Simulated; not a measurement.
Input (CCSD(T)/def2-SVPD):

Input:
```yaml
crystal:
  periodic: [false, false, false]
  atoms:
    - {symbol: Nb, position_ang: [-0.09995977, 0.06261647, 0.10353351]}
    - {symbol: O, position_ang: [-1.17546047, -1.25676032, -0.34728784]}
    - {symbol: O, position_ang: [-0.21364113, 1.40606345, -1.02912861]}
    - {symbol: F, position_ang: [1.69012927, -0.41796668, 0.75182862]}
basis:
  gaussian:
    orbitals: def2-SVPD
total_charge: -1
magnetization: {spin_polarized: true, initial_magnetization: 1}
correlation: {method: ccsd_t, electrons: outside_noble_gas}
output: {forces: true}
```

End of the output:

```
mean field evaluation 1: about -8303.4002 eV, gradient 4.4e1 eV
mean field evaluation 2: about -8303.5432 eV, gradient 4.5e1 eV
mean field evaluation 4: about -8313.1798 eV, gradient 3.4e0 eV
mean field evaluation 8: about -8313.5149 eV, gradient 7.1e-1 eV
mean field evaluation 16: about -8313.5479 eV, gradient 2.0e-6 eV
mean field evaluation 32: about -8310.4232 eV, gradient 1.0e0 eV
mean field evaluation 64: about -8307.8159 eV, gradient 1.1e1 eV
mean field evaluation 96: about -8309.6052 eV, gradient 3.3e0 eV
mean field evaluation 128: about -8309.2868 eV, gradient 3.4e0 eV
mean field evaluation 160: about -8308.9546 eV, gradient 4.1e0 eV
mean field evaluation 192: about -8309.6210 eV, gradient 5.0e-1 eV
mean field evaluation 224: about -8309.9883 eV, gradient 2.6e-1 eV
mean field evaluation 256: about -8309.9320 eV, gradient 1.9e-1 eV
mean field -8313.54791811 eV, -305.5172508653 hartree, gradient 3.1e-6 eV, S^2 0.786352; 2 other end points of the search recorded, 0 dependent functions left out
determinant -8313.54791811 eV, -305.5172508653 hartree, with singles and doubles -8334.01932279 eV, -306.2695611113 hartree
determinant -8311.96007687 eV, -305.4588987761 hartree, with singles and doubles -8332.21577820 eV, -306.2032820702 hartree
determinant -8310.90662861 eV, -305.4201852667 hartree, with singles and doubles -8331.11667136 eV, -306.1628906389 hartree
7 core orbitals not correlated
reference -8313.54791811 eV, -305.5172508653 hartree; 13, 12 occupied and 83, 84 virtual orbitals, 990 factors
densities: 1.46 GiB planned
second order -21.38842992 eV of doubles, -0.00000000 eV of singles
coupled cluster: 0.99 GiB planned
cycle   1  -20.47803275 eV  change   -6.6e-3 eV  update   4.1e-3
cycle   2  -20.47253777 eV  change    5.5e-3 eV  update   3.1e-3
cycle   3  -20.47476757 eV  change   -2.2e-3 eV  update   2.0e-3
cycle   4  -20.47670854 eV  change   -1.9e-3 eV  update   5.7e-4
cycle   5  -20.47884010 eV  change   -2.1e-3 eV  update   2.8e-4
cycle   6  -20.47832283 eV  change    5.2e-4 eV  update   1.3e-4
cycle   7  -20.47833589 eV  change   -1.3e-5 eV  update   9.4e-5
cycle   8  -20.47833332 eV  change    2.6e-6 eV  update   4.4e-5
cycle   9  -20.47832283 eV  change    1.0e-5 eV  update   2.8e-5
cycle  10  -20.47831521 eV  change    7.6e-6 eV  update   1.5e-5
cycle  11  -20.47832792 eV  change   -1.3e-5 eV  update   8.9e-6
cycle  12  -20.47832050 eV  change    7.4e-6 eV  update   4.1e-6
cycle  13  -20.47832103 eV  change   -5.3e-7 eV  update   1.7e-6
cycle  14  -20.47832202 eV  change   -9.9e-7 eV  update   9.3e-7
cycle  15  -20.47832163 eV  change    3.8e-7 eV  update   3.9e-7
perturbative correction -1.05038841 eV, -0.0386010621 hartree
the calculation of the forces begins
Total energy: -8335.07662815 eV, -306.3084163666 hartree
Atom 0 at    -0.099960     0.062616     0.103534 Å, force     0.073792     0.131318     0.616934 eV/Å
Atom 1 at    -1.175460    -1.256760    -0.347288 Å, force    -0.461715    -0.569949    -0.231791 eV/Å
Atom 2 at    -0.213641     1.406063    -1.029129 Å, force    -0.052583     0.562745    -0.521827 eV/Å
Atom 3 at     1.690129    -0.417967     0.751829 Å, force     0.440507    -0.124113     0.136684 eV/Å
Dipole moment:     0.297938    -0.025462     0.320840 e Å
```

The spin state was set by rule; other spins were not relaxed.
